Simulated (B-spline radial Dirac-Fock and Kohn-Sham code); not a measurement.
## Binding energies of Es³⁺

System: einsteinium as Es³⁺, configuration 1s2 2s2 2p6 3s2 3p6 3d10 4s2 4p6 4d10 4f14 5s2 5p6 5d10 5f9 6s2 6p6 6d1 (not the ground configuration); nuclear rms radius 5.8505 fm (A = 252).

The run's input, task.json:

```json
{"items": [{
  "Z": 99,
  "q": 3,
  "cfg": [[1, 0, 2], [2, 0, 2], [2, 1, 6], [3, 0, 2], [3, 1, 6], [3, 2, 10], [4, 0, 2], [4, 1, 6], [4, 2, 10], [4, 3, 14], [5, 0, 2], [5, 1, 6], [5, 2, 10], [5, 3, 9], [6, 0, 2], [6, 1, 6], [6, 2, 1]],
  "A": 252,
  "rrms": 5.8505,
  "do": ["binding"]
}]}
```

Launch: `python xray_run.py task.json out`

Model: relaxed Dirac-Fock hole states (ΔSCF) with Breit and QED corrections and a finite nucleus. Program: an atomic code on a B-spline grid. The model has no electron correlation. Energies are counted from the vacuum level.

All terms are in eV, carry their sign (relaxation lowers the binding energy) and add up to the binding energy; ⟨r⟩ is the mean radius of the orbital in the initial state.

| subshell | −ε (Koopmans) | relaxation | Breit | QED | binding energy | ⟨r⟩ (bohr) |
| --- | --- | --- | --- | --- | --- | --- |
| K | 139504.6 | -112.65 | -622.27 | -333.71 | 138436.0 | 0.012 |
| L1 | 27042.3 | -67.66 | -80.38 | -58.03 | 26836.3 | 0.050 |
| L2 | 26122.4 | -74.09 | -133.28 | -6.80 | 25908.3 | 0.040 |
| L3 | 20568.0 | -66.36 | -66.63 | -8.08 | 20426.9 | 0.052 |
| M1 | 7102.6 | -39.11 | -16.42 | -13.60 | 7033.4 | 0.131 |
| M2 | 6682.0 | -40.93 | -27.57 | -2.02 | 6611.5 | 0.123 |
| M3 | 5365.9 | -36.65 | -12.87 | -2.25 | 5314.2 | 0.143 |
| M4 | 4715.4 | -40.68 | -11.83 | 0.88 | 4663.8 | 0.123 |
| M5 | 4462.4 | -39.33 | -7.85 | 0.27 | 4415.5 | 0.129 |
| N1 | 1960.3 | -19.17 | -3.94 | -3.71 | 1933.4 | 0.284 |
| N2 | 1764.9 | -19.44 | -6.74 | -0.47 | 1738.2 | 0.281 |
| N3 | 1405.1 | -17.18 | -2.67 | -0.55 | 1384.7 | 0.318 |
| N4 | 1097.3 | -17.64 | -2.11 | 0.26 | 1077.9 | 0.312 |
| N5 | 1032.7 | -17.00 | -1.12 | 0.11 | 1014.7 | 0.323 |
| N6 | 627.0 | -18.22 | -0.18 | 0.26 | 608.9 | 0.307 |
| N7 | 609.4 | -17.86 | 0.27 | 0.19 | 592.0 | 0.312 |
| O1 | 493.3 | -8.23 | -0.93 | -0.97 | 483.2 | 0.582 |
| O2 | 411.0 | -7.91 | -1.56 | -0.10 | 401.5 | 0.601 |
| O3 | 319.3 | -6.62 | -0.50 | -0.12 | 312.0 | 0.677 |
| O4 | 196.0 | -5.81 | -0.29 | 0.08 | 189.9 | 0.743 |
| O5 | 181.9 | -5.44 | -0.08 | 0.04 | 176.4 | 0.770 |
| O6,7 | 46.73 | -3.23 | 0.13 | 0.04 | 43.68 | 1.062 |
| P1 | 102.7 | -1.72 | -0.18 | -0.21 | 100.6 | 1.272 |
| P2 | 75.08 | -1.47 | -0.27 | -0.02 | 73.32 | 1.387 |
| P3 | 58.16 | -0.95 | -0.06 | -0.01 | 57.13 | 1.612 |
| P4,5 | 29.24 | -0.25 | 0.00 | 0.01 | 28.99 | 2.311 |

For the deepest level, K (1s), the Breit terms make up -0.449 % of the binding energy, QED -0.241 % and orbital relaxation -0.081 %.

Spin-orbit splittings: 2p 5481.4 eV, 3p 1297.3 eV, 3d 248.3 eV, 4p 353.5 eV, 4d 63.13 eV, 4f 16.86 eV, 5p 89.41 eV, 5d 13.53 eV.

Values without a named source are computed, but for edge energies of neutral atoms, which are taken from tables.
